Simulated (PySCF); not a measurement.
**Spinor energies of Hs⁸⁶⁺ (hassium, charge +86)**

Start: [Ar] 3d4; 3d3/2 filled at m_j = -3/2, -1/2, +1/2, +3/2. Calculated with PySCF 2.14 in an even-tempered Gaussian basis (14 s from 38 bohr⁻², ratio 2.8; 13 p from 50 bohr⁻², ratio 2.8; 8 d from 50 bohr⁻², ratio 2.8; 3 f from 160 bohr⁻², ratio 3): generalised Hartree-Fock with the X2C-1e Hamiltonian and a Gaussian nucleus; one run each with spin-orbit coupling (SO) switched off, then screened by Boettger's factors.

```csv
spinor shell,electrons,"ε, spin-free (eV)","ε, screened SO (eV)",weight of nominal j (screened SO),"rms radius, screened SO (bohr)"
1s1/2,2,-182103.8,-181850.1,1.000,0.0116
2s1/2,2,-42592.4,-42499.7,1.000,0.0473
2p1/2,2,-34701.5,-41523.8,1.000,0.0388
2p3/2,4,-34701.5,-32599.6,1.000,0.0504
3s1/2,2,-16200.2,-16170.8,1.000,0.119
3p1/2,2,-13976.0,-15789.6,1.000,0.111
3p3/2,4,-13976.0,-13388.2,1.000,0.133
3d3/2,4,-12689.6,-12922.0,1.000,0.112
```

| quantity | spin-free | screened SO |
| --- | --- | --- |
| E (hartree) | -33231.88011 | -33530.73479 |
| M_J | 0 | 0 |
| ⟨J²⟩ | 4.000 | 0.000 |
| ⟨L²⟩ | 6.000 | 2.765 |
| ⟨S²⟩ | 6.000 | 2.765 |

Breit and QED terms are absent; they matter most for the inner s and p1/2 levels.

Densities and radii are taken from the X2C orbitals without a picture-change correction, which distorts them close to the nucleus.

Without spin-orbit coupling the j labels of p, d and f shells carry no meaning; the spin-free column gives the mean over the occupied spinors of each nl shell, and its ⟨J²⟩ belongs to a mixture of degenerate components.

Cost: of two timed runs behind this, the shorter took 6.3 s of wall time and the longer 13 s, on one thread of Arm Neoverse V1. The hosts were shared with other jobs, which can slow a run. Work shared with other runs, such as the integrals, isn't counted.
